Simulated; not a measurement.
Neutral moscovium, configuration [Rn] 5f14 6d10 7s2 7p2.5 7d0.5 (fractional occupations, a model configuration).

Calculated with a radial shooting solver on a logarithmic mesh with Libxc functionals: scalar-relativistic Kohn-Sham, LDA (Slater exchange, VWN5 correlation), spin-polarised, spherical densities, finite nucleus; open shells are filled with parallel spins first (spin-orbit coupling, left out, can overturn this in heavy ions); Fermi nuclear charge, rms radius 6.1 fm (estimated from 0.836 A^(1/3) + 0.57 fm).

Energy parts (hartree):
part                        energy
total                  -50402.5664
kinetic                 68361.4675
electron-nucleus      -135812.4885
Hartree                 17743.4680
exchange-correlation     -695.0133

Orbitals (lengths in bohr, moments of r in powers of bohr):
1s up: occ. 1; eigenvalue (hartree) -7596.262; <r^2> 0.0001277
1s down: occ. 1; eigenvalue (hartree) -7596.262; <r^2> 0.0001277
2s up: occ. 1; eigenvalue (hartree) -1567.903; <r^2> 0.001849
2s down: occ. 1; eigenvalue (hartree) -1567.902; <r^2> 0.001849
2p up: occ. 3; eigenvalue (hartree) -1154.503; <r^2> 0.001989
2p down: occ. 3; eigenvalue (hartree) -1154.503; <r^2> 0.001989
3s up: occ. 1; eigenvalue (hartree) -423.2466; <r^2> 0.01211
3s down: occ. 1; eigenvalue (hartree) -423.2462; <r^2> 0.01211
3p up: occ. 3; eigenvalue (hartree) -313.4123; <r^2> 0.01491
3p down: occ. 3; eigenvalue (hartree) -313.4118; <r^2> 0.01491
3d up: occ. 5; eigenvalue (hartree) -250.4098; <r^2> 0.01282
3d down: occ. 5; eigenvalue (hartree) -250.4094; <r^2> 0.01282
4s up: occ. 1; eigenvalue (hartree) -122.7543; <r^2> 0.05404
4s down: occ. 1; eigenvalue (hartree) -122.7537; <r^2> 0.05404
4p up: occ. 3; eigenvalue (hartree) -87.26019; <r^2> 0.06984
4p down: occ. 3; eigenvalue (hartree) -87.25959; <r^2> 0.06984
4d up: occ. 5; eigenvalue (hartree) -63.33857; <r^2> 0.07545
4d down: occ. 5; eigenvalue (hartree) -63.33796; <r^2> 0.07545
4f up: occ. 7; eigenvalue (hartree) -41.62388; <r^2> 0.06768
4f down: occ. 7; eigenvalue (hartree) -41.62329; <r^2> 0.06768
5s up: occ. 1; eigenvalue (hartree) -32.93854; <r^2> 0.2059
5s down: occ. 1; eigenvalue (hartree) -32.93754; <r^2> 0.2059
5p up: occ. 3; eigenvalue (hartree) -21.00138; <r^2> 0.2809
5p down: occ. 3; eigenvalue (hartree) -21.00033; <r^2> 0.2809
5d up: occ. 5; eigenvalue (hartree) -12.18772; <r^2> 0.3579
5d down: occ. 5; eigenvalue (hartree) -12.18642; <r^2> 0.3579
6s up: occ. 1; eigenvalue (hartree) -6.57892; <r^2> 0.8251
6s down: occ. 1; eigenvalue (hartree) -6.57634; <r^2> 0.8251
5f up: occ. 7; eigenvalue (hartree) -4.19440; <r^2> 0.4976
5f down: occ. 7; eigenvalue (hartree) -4.19270; <r^2> 0.4975
6p up: occ. 3; eigenvalue (hartree) -3.24349; <r^2> 1.295
6p down: occ. 3; eigenvalue (hartree) -3.24040; <r^2> 1.293
6d up: occ. 5; eigenvalue (hartree) -0.88565; <r^2> 2.483
6d down: occ. 5; eigenvalue (hartree) -0.87417; <r^2> 2.435
7s up: occ. 1; eigenvalue (hartree) -0.77403; <r^2> 4.727
7s down: occ. 1; eigenvalue (hartree) -0.74249; <r^2> 4.617
7p up: occ. 2.5; eigenvalue (hartree) -0.24235; <r^2> 11.08
7p down: occ. 0; eigenvalue (hartree) -0.19524; <r^2> 11.60
7d up: occ. 0.5; eigenvalue (hartree) -0.01704; <r^2> 136.1
7d down: occ. 0; eigenvalue (hartree) -0.00997; <r^2> 226.9

The highest occupied level is 7d up at -0.464 eV. The configuration is held as typed, so some empty levels lie below it. Summed over all electrons, <r^2> = 154.2 bohr^2, which gives a Langevin (diamagnetic) susceptibility term of -122 x 10^-6 cm^3/mol. The spin density at the nucleus is -128.8 e/bohr^3 (1s -3.8, 2s 1.6, 3s 0.8, 4s 0.0, 5s 0.2, 6s -0.6, 7s -126.8). The density falls to 0.001 e/bohr^3 at r = 4.75 bohr.

Run time: the calculation behind this took 0.38 s of wall time on one thread (processor not recorded).
